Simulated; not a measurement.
The numbers below are computed, except where a source is named.
Ionisation ladder of protactinium, from Pa LXVII to Pa LXXXVIII. Each ion is in the ground configuration listed by NIST, and IE = E(next ion) - E(this ion). Level of theory: scalar-relativistic Kohn-Sham, PBE, spin-unpolarised, spherical densities, point nucleus (a radial shooting solver on a logarithmic mesh with Libxc functionals).

\begin{tabular}{lrrrrrr}
species & configuration & E (hartree) & IE, Delta-SCF (eV) & IE, NIST (eV) & kind & error (eV) \\ \hline
Pa LXVII & [Ar] 3d7 & -22895.1202 & 7777.0 & 7690 & theory & +87.0 \\
Pa LXVIII & [Ar] 3d6 & -22609.3215 & 7952.2 & 7870 & theory & +82.2 \\
Pa LXIX & [Ar] 3d5 & -22317.0843 & 8128.8 & 8040 & theory & +88.8 \\
Pa LXX & [Ar] 3d4 & -22018.3571 & 8306.7 & 8410 & theory & -103.3 \\
Pa LXXI & [Ar] 3d3 & -21713.0901 & 8486.0 & 8590 & theory & -104.0 \\
Pa LXXII & [Ar] 3d2 & -21401.2346 & 8666.6 & 8780 & theory & -113.4 \\
Pa LXXIII & [Ar] 3d1 & -21082.7437 & 8848.4 & 8960 & theory & -111.6 \\
Pa LXXIV & [Ar] & -20757.5727 & 9732.8 & 9460 & theory & +272.8 \\
Pa LXXV & [Ne] 3s2 3p5 & -20399.8977 & 9896.3 & 9620 & theory & +276.3 \\
Pa LXXVI & [Ne] 3s2 3p4 & -20036.2146 & 10060.2 & 9790 & theory & +270.2 \\
Pa LXXVII & [Ne] 3s2 3p3 & -19666.5099 & 10224.2 & 9950 & theory & +274.2 \\
Pa LXXVIII & [Ne] 3s2 3p2 & -19290.7764 & 10388.2 & 11100 & theory & -711.8 \\
Pa LXXIX & [Ne] 3s2 3p1 & -18909.0162 & 10551.8 & 11290 & theory & -738.2 \\
Pa LXXX & [Ne] 3s2 & -18521.2450 & 11718.5 & 11660 & theory & +58.5 \\
Pa LXXXI & [Ne] 3s1 & -18090.5963 & 11881.6 & 11840 & theory & +41.6 \\
Pa LXXXII & [Ne] & -17653.9564 & 25658 & 24660 & theory & +998.0 \\
Pa LXXXIII & [He] 2s2 2p5 & -16711.0433 & 26104 & 25080 & theory & +1023.9 \\
Pa LXXXIV & [He] 2s2 2p4 & -15751.7424 & 26552 & 25540 & theory & +1011.5 \\
Pa LXXXV & [He] 2s2 2p3 & -14775.9923 & 27000 & 25970 & theory & +1030.3 \\
Pa LXXXVI & [He] 2s2 2p2 & -13783.7510 & 27449 & 30230 & theory & -2780.7 \\
Pa LXXXVII & [He] 2s2 2p1 & -12775.0062 & 27898 & 30800 & theory & -2902.5 \\
Pa LXXXVIII & [He] 2s2 & -11749.7910 & 31676 & 31520 & theory & +155.5 \\
\end{tabular}

Reference values: NIST Atomic Spectra Database (exp. = measured, semi-emp. = semi-empirical, theory = theoretical value adopted there). The ionisation energy per charge of the ion left behind rises most, in proportion, at Pa LXXXII ([Ne]), from 146.69 to 312.90 eV. Spin polarisation and multiplet splitting are left out, so open shells lie too high by an amount that depends on their filling. Spin-orbit splitting is averaged out at the scalar-relativistic level. Nuclear size, the Breit interaction and QED, all absent here, shift the 1s and 2s values of heavy ions.

Beside tabulated values, note that spin-unpolarised runs miss the spin-polarisation part of the exchange energy of open shells, and scalar-relativistic runs lack spin-orbit coupling.

Cost: 23 timed runs behind this took 0.03 to 0.09 s of wall time each (median 0.07 s), on one thread (processor not recorded).
